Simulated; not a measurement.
Results of a calculation; reference values are marked as such.
Am, configuration [Rn] 5f7 6d0.5 7s1.5 (fractional occupations, a model configuration). Level of theory: scalar-relativistic Kohn-Sham, r2SCAN, spin-polarised, spherical densities, finite nucleus; open shells are filled with parallel spins first (spin-orbit coupling, left out, can overturn this in heavy ions); meta-GGA in the generalised Kohn-Sham scheme; Fermi nuclear charge, rms radius 5.9048 fm (a radial shooting solver on a logarithmic mesh with Libxc functionals).

Radial electron density D(r) = 4 pi r^2 rho(r):

| r (bohr) | D(r) (e/bohr) | spin D(r) |
|---|---|---|
| 0.003176 | 91.07 | 0.000801 |
| 0.003727 | 103.1 | 0.000854 |
| 0.004409 | 115.2 | 0.000872 |
| 0.005173 | 125.2 | 0.000836 |
| 0.006071 | 133.0 | 0.000731 |
| 0.007182 | 137.8 | 0.000528 |
| 0.008428 | 138.6 | 0.000237 |
| 0.00997 | 135.6 | -0.000163 |
| 0.0117 | 130.1 | -0.000608 |
| 0.01373 | 124.4 | -0.00106 |
| 0.01624 | 121.3 | -0.00148 |
| 0.01906 | 124.3 | -0.00176 |
| 0.02237 | 134.8 | -0.00190 |
| 0.02646 | 153.0 | -0.00201 |
| 0.03105 | 172.1 | -0.00228 |
| 0.03644 | 185.9 | -0.00290 |
| 0.0431 | 187.5 | -0.00368 |
| 0.05058 | 176.0 | -0.00297 |
| 0.05983 | 158.3 | 0.00416 |
| 0.07021 | 149.2 | 0.0268 |
| 0.0824 | 155.8 | 0.0818 |
| 0.09747 | 173.8 | 0.200 |
| 0.1144 | 182.7 | 0.397 |
| 0.1342 | 169.2 | 0.688 |
| 0.1588 | 137.6 | 1.06 |
| 0.1863 | 115.4 | 1.39 |
| 0.2204 | 117.8 | 1.54 |
| 0.2587 | 131.4 | 1.35 |
| 0.3035 | 129.6 | 0.824 |
| 0.3591 | 102.1 | 0.195 |
| 0.4214 | 69.25 | -0.0267 |
| 0.4945 | 49.55 | 0.521 |
| 0.585 | 44.15 | 2.05 |
| 0.6865 | 41.71 | 3.97 |
| 0.8056 | 34.85 | 5.56 |
| 0.9529 | 25.47 | 6.25 |
| 1.118 | 18.60 | 5.90 |
| 1.323 | 14.04 | 4.74 |
| 1.552 | 10.66 | 3.38 |
| 1.822 | 7.406 | 2.17 |
| 2.155 | 4.444 | 1.30 |
| 2.529 | 2.494 | 0.831 |
| 2.968 | 1.402 | 0.585 |
| 3.511 | 0.8588 | 0.420 |
| 4.12 | 0.5932 | 0.287 |
| 4.835 | 0.3993 | 0.169 |
| 5.719 | 0.2295 | 0.0767 |
| 6.711 | 0.1125 | 0.0273 |
| 7.939 | 0.04228 | 0.00645 |
| 9.316 | 0.01323 | 0.00120 |
| 10.93 | 0.003284 | 0.000253 |
| 12.93 | 0.0005943 | 0.0000853 |

D(r) has 4 maxima, at r = 0.00803, 0.0404, 0.113, 0.278 bohr, and minima at 0.0164, 0.0713, 0.199 bohr, inside which lie 1.83, 10.80, 30.13 electrons.

Time and hardware: the run behind this took 0.69 s (wall time) on one thread (processor not recorded).
